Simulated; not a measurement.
`CBNCF` + `C=CCCO` → `CBCCO` + `C=CNCF`  (formal exchange of groups at a B–N bond)

Calculated with an electronic-structure code (gas phase, PBE0-D4/def2-TZVP geometries, no zero-point term in ΔE). CCSD(T)/CBS adds triple-zeta CCSD(T) − MP2 to the extrapolated MP2 energy (def2 sets, frozen cores). DFT in def2-TZVPP. B3LYP here is the variant with VWN-RPA as its local correlation; programs differ in this. One conformer a species, not always the lowest.

```json
{"level": "PBE0-D4", "ΔE (kJ/mol)": "135.0"}
{"level": "B3LYP-D4", "ΔE (kJ/mol)": "137.0"}
{"level": "PBE", "ΔE (kJ/mol)": "131.3"}
{"level": "B3LYP", "ΔE (kJ/mol)": "136.5"}
{"level": "MP2/def2-TZVPP", "ΔE (kJ/mol)": "146.9"}
{"level": "SCS-MP2/def2-QZVPP", "ΔE (kJ/mol)": "145.8"}
{"level": "HF/CBS(def2)", "ΔE (kJ/mol)": "141.9"}
{"level": "MP2/CBS(def2)", "ΔE (kJ/mol)": "144.6"}
```

Question: What does CCSD(T)/CBS give? (An estimate is asked.)

Answer: the program gave: +144.6 kJ/mol. The listed levels differ from it by -9.6, -7.6, -13.3, -8.1, 2.3, 1.2, -2.7, 0.0 kJ/mol.

Largest T1 diagnostic among the species: 0.012.

In def2-TZVPP, CCSD(T) changes the Hartree–Fock value by +4.6 kJ/mol (the triples alone add +0.5 kJ/mol) and MP2 changes it by +4.6 kJ/mol. From PBE to PBE0 (25 % exact exchange), in def2-TZVPP and without D4, ΔE moves by +3.5 kJ/mol.

CCSD(T)/CBS has its own doubt, a few kJ/mol and more with outer-core shells, so smaller differences from it don't rank the levels.

Wall-clock times of runs on species here (11 to 14 atoms): PBE0-D4/def2-TZVPP single point (4 runs), 1.9 to 2.8 s each; MP2/def2-QZVPP single point (4 runs), 16 to 35 s each; PBE0-D4/def2-TZVP relaxation (4 runs), 19 to 70 s each; PBE0-D4/def2-TZVP vibrational analysis, 3.1 min. They ran on 4 threads of various AMD EPYC and Arm Neoverse processors. The hosts were shared, and the program was a development build.
